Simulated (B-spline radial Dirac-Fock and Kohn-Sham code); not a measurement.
## What relativity does to the binding energies of Np⁷⁷⁺

System: Np⁷⁷⁺ in the configuration [Ne] 3s2 3p4.

Both columns are ΔSCF binding energies of the configuration average from a radial finite-basis atomic code: non-relativistic Hartree-Fock with a point nucleus, and Dirac-Fock with a finite nucleus and the Coulomb interaction alone, averaged over the two j levels with weights 2j+1.

| shell | Hartree-Fock (eV) | Dirac-Fock (eV) | shift (eV) | shift (%) |
| --- | --- | --- | --- | --- |
| 1s | 110263.4 | 126621.6 | +16358.16 | +14.84 |
| 2s | 24685.4 | 29428.2 | +4742.81 | +19.21 |
| 3s | 10230.5 | 11703.7 | +1473.23 | +14.40 |
| 3p | 10025.2 | 10686.5 | +661.30 | +6.60 |

Relativity binds 1s, 2s, 3s, 3p more strongly, among those listed most of all 2s in relative terms.

Values without a named source are computed, but for edge energies of neutral atoms, which are taken from tables.
